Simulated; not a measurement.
Ru, 44 electrons, occupied as [Kr] 4d7 5s1.

All-electron calculation, Dirac Kohn-Sham, PBEsol, spin-unpolarised, spherical densities, point nucleus; open shells are shared between the two j in proportion to 2j + 1; speed of light set to 1370.36 atomic units (10 times the physical value, a model run). Program: a radial shooting solver on a logarithmic mesh with Libxc functionals.

Energy parts (eV):
| part | energy |
|---|---|
| total | -120867.651 |
| kinetic | 120852.650 |
| electron-nucleus | -287888.405 |
| Hartree | 49665.545 |
| exchange-correlation | -3497.441 |

Orbitals (lengths in bohr, moments of r in powers of bohr; <r^-3> diverges for s and p1/2):
| orbital | occ. | eigenvalue (eV) | <r> | <r^4> | <r^-3> | small-component weight |
|---|---|---|---|---|---|---|
| 1s1/2 | 2 | -21324.93 | 0.03463 | 6.525e-06 | - | 2.52e-04 |
| 2s1/2 | 2 | -3010.646 | 0.1509 | 0.001221 | - | 5.14e-05 |
| 2p1/2 | 2 | -2785.886 | 0.1291 | 0.0008134 | - | 5.16e-05 |
| 2p3/2 | 4 | -2784.656 | 0.1292 | 0.0008144 | 2681 | 5.16e-05 |
| 3s1/2 | 2 | -527.7471 | 0.4151 | 0.05962 | - | 1.40e-05 |
| 3p1/2 | 2 | -439.5785 | 0.4084 | 0.06067 | - | 1.35e-05 |
| 3p3/2 | 4 | -439.3713 | 0.4085 | 0.06073 | 453.9 | 1.35e-05 |
| 3d3/2 | 4 | -277.0806 | 0.3837 | 0.05898 | 68.78 | 1.24e-05 |
| 3d5/2 | 6 | -277.0371 | 0.3838 | 0.05900 | 68.75 | 1.24e-05 |
| 4s1/2 | 2 | -71.4717 | 1.048 | 2.354 | - | 3.33e-06 |
| 4p1/2 | 2 | -45.2635 | 1.141 | 3.576 | - | 2.82e-06 |
| 4p3/2 | 4 | -45.2319 | 1.141 | 3.580 | 69.44 | 2.82e-06 |
| 4d3/2 | 2.8 | -5.5376 | 1.679 | 29.24 | 5.353 | 1.46e-06 |
| 4d5/2 | 4.2 | -5.5343 | 1.679 | 29.27 | 5.349 | 1.46e-06 |
| 5s1/2 | 1 | -3.9230 | 3.503 | 348.0 | - | 3.01e-07 |

The highest occupied level is 5s1/2 at -3.923 eV. The density falls to 0.001 e/bohr^3 at r = 4.51 bohr.

Timing: the run behind this took 0.17 s (wall time) on one thread (processor not recorded).
